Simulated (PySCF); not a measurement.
Compound: (Me)3Hf-NH-SiH3, C3H13HfNSi (singlet state).
Bonds: Hf1–C2, Hf1–C3, Hf1–C4, Hf1–N5, N5–Si6. Hydrogens: H7, H8, H9 on C2; H10, H11, H12 on C3; H13, H14, H15 on C4; H16 on N5; H17, H18, H19 on Si6.

Method: PBE0-D3(BJ)/def2-SVP geometry optimisation, gas phase, def2 core potentials past Kr (PySCF).

Q: List the bond lengths, angles and torsions at this level.

A: 
```csv
bond,length (Å)
"Hf1–C2, Hf1–C3, Hf1–C4",2.220
Hf1–N5,2.048
C2–H7 and 8 like bonds,1.106
N5–Si6,1.741
N5–H16,1.020
"Si6–H17, Si6–H18, Si6–H19",1.498
```

Bonds in one row agree within 0.01 Å and their mean is given. A selection of angles:
```csv
angle,degrees
C2–Hf1–C3,108.6
C2–Hf1–C4,106.9
C2–Hf1–N5,110.5
C4–Hf1–N5,110.1
Hf1–C2–H7,114.6
Hf1–C2–H8,110.6
Hf1–C2–H9,110.0
H7–C2–H8,107.0
Hf1–C3–H10,112.7
Hf1–N5–Si6,120.9
Hf1–N5–H16,123.3
Si6–N5–H16,115.8
N5–Si6–H17,105.1
N5–Si6–H18,113.6
H17–Si6–H18,108.4
H17–Si6–H19,108.6
```

Torsions: C2–Hf1–N5–Si6 57° (synclinal).

Si6 (silicon bonded to N and 3 H) is distorted tetrahedral (angles from 105.1° to 113.6°). N5 (nitrogen bonded to Hf, Si and H) is planar (angles 123.3°, 120.9° and 115.8°, sum 360.0°, 0.00 Å off the plane of its three neighbours). All 3 C–Hf bonds measure 2.219 to 2.221 Å. Hf1 (hafnium bonded to 3 C and N) is tetrahedral (angles from 106.9° to 112.1°).

Point group: near Cs, missed by 0.37 Å at most; the miss may be what the optimiser left on a soft mode. PBE0-D3(BJ)/def2-SVP frequencies: not computed here.

The PBE0-D3(BJ)/def2-SVP geometry optimisation behind this (19 atoms in its input) took 4 min of wall time on one thread of Arm Neoverse V1, with a peak memory of 0.77 GiB. The host was shared with other jobs, which can slow a run.
